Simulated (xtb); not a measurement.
xtb input (GFN2-xTB):

```bash
xtb mol.xyz --gfn 2 --sp --chrg 0 --uhf 2
```
mol.xyz:
```
1

Ca     0.00000000     0.00000000     0.00000000
```

From its output:

```
[ERROR] Program stopped due to fatal error
-3- Single point calculation terminated
-2- xtb_calculator_singlepoint: Electronic structure method terminated
-1- scf: Self consistent charge iterator did not converge
########################################################################
```

Convergence was not reached.
